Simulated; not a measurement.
Values are calculated unless marked as measured or tabulated.
Lr+, configuration [Rn] 5f14 7s1.5 7p0.5 (fractional occupations, a model configuration).

Level of theory: Dirac Kohn-Sham, LDA (Slater exchange, Perdew-Wang correlation), spin-unpolarised, spherical densities, point nucleus; open shells fill j = l - 1/2 first (a radial shooting solver on a logarithmic mesh with Libxc functionals).

Energy parts (Ry):
total: -75533.6817
kinetic: 100411.6431
electron-nucleus: -202395.5558
Hartree: 27603.5179
exchange-correlation: -1153.2869

Orbitals (lengths in bohr, moments of r in powers of bohr; <r^-3> diverges for s and p1/2):
| orbital | occ. | eigenvalue (Ry) | <r^-3> | <r^2> | <1/r> | small-component weight |
|---|---|---|---|---|---|---|
| 1s1/2 | 2 | -11300.08 | - | 0.0001858 | 154.6 | 1.68e-01 |
| 2s1/2 | 2 | -2208.007 | - | 0.002686 | 40.18 | 4.05e-02 |
| 2p1/2 | 2 | -2135.238 | - | 0.001799 | 39.94 | 4.06e-02 |
| 2p3/2 | 4 | -1632.578 | 53660 | 0.002954 | 26.00 | 3.25e-02 |
| 3s1/2 | 2 | -576.8575 | - | 0.01754 | 14.33 | 1.41e-02 |
| 3p1/2 | 2 | -544.0869 | - | 0.01557 | 14.18 | 1.41e-02 |
| 3p3/2 | 4 | -424.8660 | 14000 | 0.02158 | 10.47 | 1.16e-02 |
| 3d3/2 | 4 | -375.9465 | 2522 | 0.01595 | 10.38 | 1.15e-02 |
| 3d5/2 | 6 | -353.6512 | 1800 | 0.01751 | 9.733 | 1.10e-02 |
| 4s1/2 | 2 | -156.5675 | - | 0.07964 | 6.129 | 5.34e-03 |
| 4p1/2 | 2 | -141.4031 | - | 0.07837 | 6.001 | 5.23e-03 |
| 4p3/2 | 4 | -108.5913 | 3928 | 0.1037 | 4.728 | 4.29e-03 |
| 4d3/2 | 4 | -85.45601 | 680.9 | 0.1001 | 4.560 | 4.08e-03 |
| 4d5/2 | 6 | -79.75603 | 470.4 | 0.1077 | 4.331 | 3.87e-03 |
| 4f5/2 | 6 | -49.24043 | 123.8 | 0.09578 | 4.102 | 3.52e-03 |
| 4f7/2 | 8 | -47.62893 | 113.9 | 0.09920 | 4.017 | 3.44e-03 |
| 5s1/2 | 2 | -37.15184 | - | 0.3200 | 2.799 | 1.91e-03 |
| 5p1/2 | 2 | -30.79916 | - | 0.3393 | 2.680 | 1.80e-03 |
| 5p3/2 | 4 | -22.02673 | 1042 | 0.4502 | 2.185 | 1.43e-03 |
| 5d3/2 | 4 | -12.94629 | 156.4 | 0.5359 | 1.967 | 1.20e-03 |
| 5d5/2 | 6 | -11.66751 | 105.6 | 0.5808 | 1.872 | 1.12e-03 |
| 5f5/2 | 6 | -1.59570 | 15.85 | 1.159 | 1.368 | 6.39e-04 |
| 5f7/2 | 8 | -1.40010 | 14.03 | 1.251 | 1.323 | 6.03e-04 |
| 6s1/2 | 2 | -5.84232 | - | 1.538 | 1.160 | 4.66e-04 |
| 6p1/2 | 2 | -3.91398 | - | 1.903 | 1.032 | 3.76e-04 |
| 6p3/2 | 4 | -2.54472 | 148.1 | 2.830 | 0.8162 | 2.50e-04 |
| 7s1/2 | 1.5 | -0.89133 | - | 11.04 | 0.4010 | 6.09e-05 |
| 7p1/2 | 0.5 | -0.56432 | - | 16.75 | 0.3228 | 3.92e-05 |
| 7p3/2 | 0 | -0.44156 | 14.34 | 23.47 | 0.2707 | 2.92e-05 |

The highest occupied level is 7p1/2 at -7.678 eV. The density falls to 0.001 e/bohr^3 at r = 4.66 bohr. Summed over all electrons, <r^2> = 72.32 bohr^2, which gives a Langevin (diamagnetic) susceptibility term of -57.3 x 10^-6 cm^3/mol.

Cost: the calculation behind this took 0.3 s (wall time) on one thread (processor not recorded).
